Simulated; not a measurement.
Energy profile

The step: CH₅B ([BH2][CH3]) + NH₃ + NH₃ → BNH₄ ([BH2][NH2]) + CH₄ + NH₃; bonds formed: C2–H7, H5–N8; dative contacts that become bonds: B1–N6; bonds broken: B1–C2, H5–N6, H7–N8 (atoms numbered as in the saddle structure below).

B1  (-0.986, 0.266, -0.456)
C2  (0.121, -1.136, -0.936)
H3  (-1.671, 0.208, -1.454)
H4  (-1.606, -0.045, 0.545)
H5  (0.783, 0.795, 1.165)
N6  (-0.208, 1.561, -0.234)
H7  (0.331, -0.641, 0.329)
N8  (0.898, -0.182, 1.500)
H9  (-0.678, -1.819, -1.216)
H10  (0.567, -0.696, -1.828)
H11  (0.909, -1.782, -0.517)
H12  (0.140, 1.972, -1.091)
H13  (-0.805, 2.260, 0.191)
H14  (1.866, -0.415, 1.676)
H15  (0.338, -0.347, 2.325)
(Å)

Electronic energies by CCSD(T) at an estimated basis limit (MP2 extrapolated from triple and quadruple zeta, plus CCSD(T) − MP2 in triple zeta), on PBE0-D4/def2-TZVP structures; CH₁₁BN₂, closed shell; no counterpoise correction. Program: an electronic-structure code. Basis: def2-TZVPP and def2-QZVPP. Cores are frozen in the correlated methods. Extrapolation: Hartree–Fock as exp(−7.88 √X), correlation as X^−2.97.

(1) Give the profile in kcal/mol, counted from the separated reactants. (To be estimated.)

The T1 diagnostic stays at or below 0.013. The end structure is not quite a true minimum (one mode of 36i cm⁻¹).

## Answers

(1) By the calculation:
| point | kcal/mol |
| --- | --- |
| separated: CH₅B (linked as [BH2][CH3]; B1, C2, H3, H4, H9, H10, H11; singlet) + NH₃ (H5, N6, H12, H13; singlet) + NH₃ (H7, N8, H14, H15; singlet) | 0.00 |
| start structure | -34.96 |
| saddle | 13.52 |
| end structure | -41.06 |
| separated: BNH₄ (linked as [BH2][NH2]; B1, H3, H4, N6, H12, H13; singlet) + CH₄ (C2, H7, H9, H10, H11; singlet) + NH₃ (H5, N8, H14, H15; singlet) | -34.95 |

The step is the kind of exchange with an N–H group that builds nitride films in atomic layer and chemical vapour deposition.

For scale, one of the runs: CCSD(T)/def2-TZVPP, 278 basis functions, launched by `dft run in.yaml --threads 8 --pin off --events-out ev --progress --plain --max-ram 19148MiB`. The run took 60 s on 8 CPU threads of an Intel Xeon Platinum 8488C (shared host), with 8.2 GiB of host memory at its peak.
